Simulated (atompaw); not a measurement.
## Reading a pseudo-wave (nobelium)

Columns: radius, all-electron u(r) and pseudo u(r) of the 6s shell (level -75.87 eV) of nobelium in the configuration [Xe] 4f14 5d10 5f13 6s2 6p6 6d1 7s1 7p0; LDA (PW92), scalar-relativistic, PAW (atompaw) scheme, atompaw 4.2.0.5.

```tsv
r (bohr)	all-electron	pseudo
0.092	-0.3171	0.2666
0.185	0.3799	0.5250
0.277	0.1611	0.7595
0.369	-0.4376	0.9643
0.462	-0.6166	1.1343
0.554	-0.3727	1.2613
0.646	0.0506	1.3458
0.738	0.4668	1.3882
0.831	0.7903	1.3914
0.923	0.9935	1.3603
1.015	1.0932	1.3014
1.108	1.1130	1.2207
1.200	1.0772	1.1269
1.292	1.0068	1.0258
1.385	0.9165	0.9214
1.477	0.8193	0.8198
1.569	0.7218	0.7218
1.662	0.6276	0.6276
1.754	0.5414	0.5414
1.846	0.4636	0.4636
1.938	0.3945	0.3945
2.031	0.3333	0.3333
2.123	0.2809	0.2809
2.215	0.2358	0.2358
2.308	0.1970	0.1970
2.400	0.1644	0.1644
```

(1) How many radial nodes do the two functions have?

(2) At about which radius was the pseudo-wave matched?

(3) Where does each function peak?

(4) Is the pseudo-wave norm-conserving?

Results:

(1) The all-electron 6s function has n − l − 1 = 5 (the table is too coarse to show those close to the nucleus); the pseudo-wave has 0, since the states of the same l below it are removed with the core.

(2) 1.55 bohr, where the columns begin to agree (steps of 0.09 bohr).

(3) Outermost all-electron maximum near 1.11 bohr, pseudo maximum near 0.83 bohr (to the table’s step).

(4) No, it belongs to a PAW set: the norm inside the radius is not constrained, and the difference is carried by the augmentation charge.

The atompaw run behind this took 15 s of wall time on one thread (processor not recorded).
